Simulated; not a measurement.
Reactions of CH₆BNSi (`B[SiH2]N=C`).

Gas-phase electronic energies from the program, PBE0-D4/def2-TZVP geometries. CBS: MP2 limit from def2 TZ/QZ plus the TZ coupled-cluster correction, frozen cores. This one scheme is used for every species. Functionals use def2-TZVPP. For Br, Ge outer-core shells are correlated without core-valence functions, which leaves a few kJ/mol of doubt a bond. Scalar relativity is left out up to krypton. One conformer a species, not always the lowest. Close contacts that the SMILES don't draw, and that count in the energies: H···Al 1.99 Å in `B[NH][AlH][Cl]`.

```
                                                                reaction  B2PLYP (kJ/mol)  ωB97X-V (kJ/mol)  r2SCAN-D4 (kJ/mol)  PBE0-D4 (kJ/mol)  CCSD(T)/CBS(def2) (kJ/mol)
     `B[SiH2]N=C` + `[CH3][AlH][CH3]` → `B[SiH2][CH2][AlH][CH3]` + `C=N`               34                24                  23                19                          21
                 `B[SiH2]N=C` + `BO[SiH2]C` → `BO[SiH2]B` + `C=N[SiH2]C`                4                 4                   4                 4                           4
                                `B[SiH2]N=C` + HBr → `C=N[SiH2]Br` + BH₃             -116              -113                -111              -108                        -117
                                            `B[SiH2]N=C` → `CN1B[SiH2]1`             -121              -125                -136              -141                        -124
                           `B[SiH2]N=C` + `COCO` → `B[SiH2]COC` + `C=NO`              174               167                 163               163                         174
       `B[SiH2]N=C` + `C[NH][AlH][Cl]` → `B[NH][AlH][Cl]` + `C=N[SiH2]C`             -232              -228                -242              -234                        -236
                   `B[SiH2]N=C` + `N[SiH2]F` → `B[SiH2]N[SiH2]F` + `C=N`               -5               -13                 -13               -13                         -13
 `B[SiH2]N=C` + `[SiH3][AlH][CH2]CCl` → `C=N[SiH2][AlH][SiH3]` + `BCCCl`              -34               -35                 -35               -40                         -34
`B[SiH2]N=C` + `C[NH][GeH2][SiH3]` → `C=N[SiH2]NC` + `[BH2][GeH2][SiH3]`              -85               -82                 -86               -83                         -88
                     `B[SiH2]N=C` + `O[SiH3]` → `C=N[SiH2]O[SiH3]` + BH₃             -145              -140                -136              -127                        -143
```

Largest T1 diagnostic: 0.014, for `C=NO`.

Wall times of runs on species here (2 to 15 atoms): PBE0-D4/def2-TZVPP single point (26 runs), 0.45 to 6.5 s each on 2 to 4 threads; r2SCAN-D4/def2-TZVPP single point (26 runs), 0.9 to 12 s each on 2 to 4 threads; wB97X-V/def2-TZVPP single point (26 runs), 1.1 to 18 s each on 2 to 4 threads; PBE0-D4/def2-TZVP relaxation (26 runs), 2 s to 4 min each on 2 to 4 threads; CCSD(T)/def2-TZVPP single point (26 runs), 0.85 s to 20 min each on 2 to 4 threads, plus one NVIDIA H100 GPU for one of the runs; PBE0-D4/def2-TZVP vibrational analysis (19 runs), 3.5 s to 4.2 min each on 2 to 4 threads. They ran on various AMD EPYC, Arm Neoverse and Intel Xeon processors (where recorded). Some hosts and some GPUs were shared, and the program was a development build.
